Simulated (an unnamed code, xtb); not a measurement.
One start relaxed at several levels (xtb for GFN2-xTB, else the unnamed code in def2-TZVP; the unnamed code runs restricted): H4O2Si3, drawn as O1[Si]O[SiH2][SiH2]1.

```xyz
9

Si    -1.7359     0.5070     1.1079
O     -1.0333    -1.0661     1.2672
Si     0.4830    -0.9349     0.4826
Si     0.1475     0.7905    -0.8328
O     -1.4732     1.1961    -0.4573
H      1.5425    -0.6496     1.4614
H      0.7595    -2.1481    -0.3003
H      0.2630     0.4053    -2.2468
H      1.0467     1.8997    -0.4819
```
Charge 0, spin multiplicity 1.

Bonds are judged by distance (1.2 times the sum of covalent radii, 1.32 for bridging hydrogen, 1.5 where pieces are held stiffly; atoms across a flat four-ring of two O, N, S or halogen bridges, and doubly bridged s-block atoms, are not joined).

```tsv
level	first stationary point	lowering from it (kcal/mol)	final structure	point group	O–Si bonds (Å)	Si–Si bonds (Å)	Si–H bonds (Å)	lowest mode (cm⁻¹)	rough cost (core-s, shared machine)
GFN2-xTB	minimum	0.0	same bonds	C2v	1.640 to 1.649	2.311	1.464	154	-
PBE	minimum	0.0	same bonds	C2v	1.683 to 1.695	2.362	1.496	116	300
PBE0	minimum	0.0	same bonds	C2v	?	?	?	?	600
```

**Question.** Estimate the withheld PBE0 entries.

**Answer.** 
- PBE0, O–Si bonds (Å): 1.663 to 1.674
- PBE0, Si–Si bonds (Å): 2.352
- PBE0, Si–H bonds (Å): 1.486
- PBE0, lowest mode (cm⁻¹): 121
